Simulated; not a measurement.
Born–Oppenheimer molecular dynamics of CH10GeSi (13 atoms, charge 0, multiplicity 1). It starts at the highest image of a converged band. Of that band: Neighbouring images differ by up to 2.9 eV, so the band resolves the path poorly. A vibrational analysis at the climbing image gives one clearly imaginary mode, 1566i cm⁻¹: a first-order saddle point.

The calculation used an electronic-structure code, RKS PBE0-D4/def2-SVP.

```json
{
  "ensemble": "NVE (velocity Verlet)",
  "time step": "0.5 fs",
  "steps asked": "200",
  "starting velocities drawn for": "100 K",
  "seed": "3991"
}
```

Frames 1 fs apart, positions in Å.

Velocities at 50 fs (Å/ps):

```
Ge -2.16 4.63 0.55
C -12.08 20.41 -5.27
H 0.53 43.26 -24.25
H -24.72 26.21 4.68
H -9.90 20.61 -11.93
H -4.15 16.88 8.62
H -8.35 5.98 4.31
H -4.43 5.90 18.45
Si 9.62 -17.86 3.60
H 10.95 -15.69 -2.76
H -3.89 -0.64 16.25
H 3.25 -52.70 -36.71
H 72.25 -128.62 -53.92
```

```xyz
13
Properties=species:S:1:pos:R:3 time_fs=50 energy_less_start_eV=-2.768 T=2041
Ge 0.076 0.067 0.152
C -0.370 0.446 1.882
H -1.371 0.905 2.034
H -0.295 -0.524 2.393
H 0.379 1.142 2.245
H 1.631 -0.121 0.213
H -0.210 1.010 -1.064
H -0.596 -1.272 -0.137
Si 1.411 -3.051 1.027
H 0.311 -4.059 0.873
H 1.906 -2.737 -0.378
H 2.615 -3.854 1.641
H 1.107 -2.076 2.023
13
Properties=species:S:1:pos:R:3 time_fs=51 energy_less_start_eV=-2.451 T=1820
Ge 0.074 0.072 0.152
C -0.383 0.467 1.877
H -1.369 0.947 2.009
H -0.320 -0.497 2.399
H 0.371 1.164 2.236
H 1.625 -0.104 0.221
H -0.219 1.016 -1.057
H -0.601 -1.268 -0.120
Si 1.421 -3.069 1.030
H 0.321 -4.074 0.871
H 1.901 -2.736 -0.359
H 2.614 -3.904 1.603
H 1.177 -2.197 1.975
13
Properties=species:S:1:pos:R:3 time_fs=52 energy_less_start_eV=-2.063 T=1555
Ge 0.072 0.076 0.152
C -0.396 0.489 1.874
H -1.366 0.985 1.986
H -0.346 -0.467 2.409
H 0.364 1.187 2.232
H 1.616 -0.088 0.225
H -0.228 1.021 -1.046
H -0.605 -1.268 -0.107
Si 1.431 -3.089 1.032
H 0.330 -4.086 0.869
H 1.893 -2.731 -0.337
H 2.607 -3.950 1.562
H 1.236 -2.283 1.956
13
Properties=species:S:1:pos:R:3 time_fs=53 energy_less_start_eV=-2.182 T=1637
Ge 0.070 0.081 0.152
C -0.410 0.511 1.873
H -1.365 1.022 1.964
H -0.373 -0.436 2.422
H 0.358 1.210 2.233
H 1.606 -0.073 0.228
H -0.238 1.026 -1.031
H -0.610 -1.272 -0.098
Si 1.443 -3.112 1.033
H 0.337 -4.097 0.868
H 1.884 -2.722 -0.313
H 2.595 -3.992 1.519
H 1.283 -2.317 1.988
13
Properties=species:S:1:pos:R:3 time_fs=54 energy_less_start_eV=-2.686 T=1984
Ge 0.069 0.085 0.151
C -0.424 0.535 1.873
H -1.368 1.057 1.944
H -0.401 -0.403 2.438
H 0.352 1.233 2.237
H 1.596 -0.058 0.227
H -0.250 1.032 -1.014
H -0.615 -1.277 -0.092
Si 1.455 -3.136 1.032
H 0.341 -4.106 0.867
H 1.875 -2.707 -0.292
H 2.580 -4.032 1.474
H 1.317 -2.304 2.067
13
Properties=species:S:1:pos:R:3 time_fs=55 energy_less_start_eV=-2.997 T=2203
Ge 0.067 0.089 0.151
C -0.438 0.559 1.873
H -1.378 1.093 1.925
H -0.430 -0.369 2.458
H 0.344 1.253 2.245
H 1.587 -0.045 0.225
H -0.263 1.039 -0.996
H -0.617 -1.284 -0.089
Si 1.468 -3.162 1.030
H 0.341 -4.113 0.867
H 1.866 -2.686 -0.276
H 2.566 -4.073 1.430
H 1.345 -2.264 2.173
13
Properties=species:S:1:pos:R:3 time_fs=56 energy_less_start_eV=-2.987 T=2199
Ge 0.066 0.093 0.150
C -0.451 0.585 1.875
H -1.394 1.128 1.909
H -0.461 -0.333 2.481
H 0.334 1.271 2.254
H 1.580 -0.034 0.219
H -0.277 1.048 -0.979
H -0.619 -1.290 -0.089
Si 1.480 -3.189 1.028
H 0.337 -4.118 0.867
H 1.858 -2.659 -0.266
H 2.555 -4.114 1.388
H 1.370 -2.216 2.281
13
Properties=species:S:1:pos:R:3 time_fs=57 energy_less_start_eV=-2.820 T=2083
Ge 0.064 0.098 0.148
C -0.464 0.611 1.879
H -1.413 1.163 1.894
H -0.493 -0.295 2.505
H 0.321 1.286 2.265
H 1.577 -0.025 0.212
H -0.293 1.060 -0.964
H -0.617 -1.294 -0.091
Si 1.493 -3.215 1.026
H 0.328 -4.121 0.868
H 1.851 -2.625 -0.261
H 2.550 -4.159 1.347
H 1.393 -2.174 2.376
13
Properties=species:S:1:pos:R:3 time_fs=58 energy_less_start_eV=-2.640 T=1957
Ge 0.062 0.102 0.147
C -0.478 0.638 1.883
H -1.434 1.195 1.880
H -0.527 -0.255 2.530
H 0.306 1.301 2.278
H 1.577 -0.017 0.203
H -0.311 1.074 -0.952
H -0.613 -1.296 -0.096
Si 1.506 -3.241 1.026
H 0.316 -4.122 0.869
H 1.844 -2.587 -0.260
H 2.553 -4.208 1.310
H 1.416 -2.144 2.451
13
Properties=species:S:1:pos:R:3 time_fs=59 energy_less_start_eV=-2.504 T=1862
Ge 0.061 0.105 0.146
C -0.491 0.665 1.887
H -1.453 1.225 1.868
H -0.562 -0.212 2.554
H 0.290 1.316 2.292
H 1.581 -0.011 0.191
H -0.331 1.091 -0.944
H -0.606 -1.294 -0.102
Si 1.518 -3.267 1.026
H 0.299 -4.120 0.871
H 1.837 -2.546 -0.258
H 2.562 -4.260 1.275
H 1.439 -2.130 2.504
13
Properties=species:S:1:pos:R:3 time_fs=60 energy_less_start_eV=-2.428 T=1808
Ge 0.059 0.109 0.144
C -0.505 0.693 1.892
H -1.469 1.252 1.857
H -0.599 -0.169 2.578
H 0.274 1.333 2.307
H 1.587 -0.005 0.178
H -0.352 1.110 -0.937
H -0.597 -1.288 -0.110
Si 1.531 -3.292 1.027
H 0.281 -4.114 0.874
H 1.829 -2.506 -0.253
H 2.578 -4.315 1.243
H 1.463 -2.133 2.533
13
Properties=species:S:1:pos:R:3 time_fs=61 energy_less_start_eV=-2.426 T=1806
Ge 0.057 0.113 0.143
C -0.519 0.720 1.898
H -1.480 1.276 1.847
H -0.636 -0.124 2.600
H 0.259 1.354 2.324
H 1.593 -0.001 0.163
H -0.374 1.129 -0.932
H -0.586 -1.280 -0.119
Si 1.543 -3.317 1.028
H 0.263 -4.104 0.878
H 1.820 -2.470 -0.241
H 2.597 -4.369 1.212
H 1.487 -2.155 2.537
```

Of the whole run (100 fs, mean temperature of the second half 1909 K): The conserved energy stayed within 1.1 meV per atom of its start (net change -0.63 meV per atom), so the integration is sound. The kinetic energy rose, since the run started high on the potential surface and went downhill. It ends in pieces (CH6Ge + H4Si), so much of that is their flight and rotation, not heat. A run of 0.1 ps of so small a system gives no equilibrium averages. The orbitals stay closed-shell, which can raise the energy where a bond breaks towards radicals; this wasn't checked here.

The run took 5.4 min on 4 threads of Arm Neoverse V1, with other jobs on the host, peak memory 0.28 GiB.
